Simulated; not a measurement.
The numbers below are computed, except where a source is named.
Task: Coulomb parameter of the 5d shell of the platinum ion Pt+ in the model configuration [Xe] 4f14 5d7.5 6s1.5, as a second difference U = [E(n + 0.5) + E(n - 0.5) - 2 E(n)] / (0.5)^2 with all orbitals relaxed. "Bare": the charge of the atom changes with n. "Screened": the 6s shell takes up the change at fixed total charge, which measures U(5d,5d) + U(6s,6s) - 2 U(5d,6s). Level of theory: scalar-relativistic Kohn-Sham, PBEsol, spin-unpolarised, spherical densities, finite nucleus; Fermi nuclear charge, rms radius 5.427 fm (a radial shooting solver on a logarithmic mesh with Libxc functionals). Estimate both.

Result: U(bare) = 11.412 eV, U(screened by 6s) = 1.203 eV, against the Slater integral F0(5d,5d) = 15.698 eV with frozen orbitals.

Run times: 5 timed runs behind this took 0.11 s of wall time each, on one thread (processor not recorded).
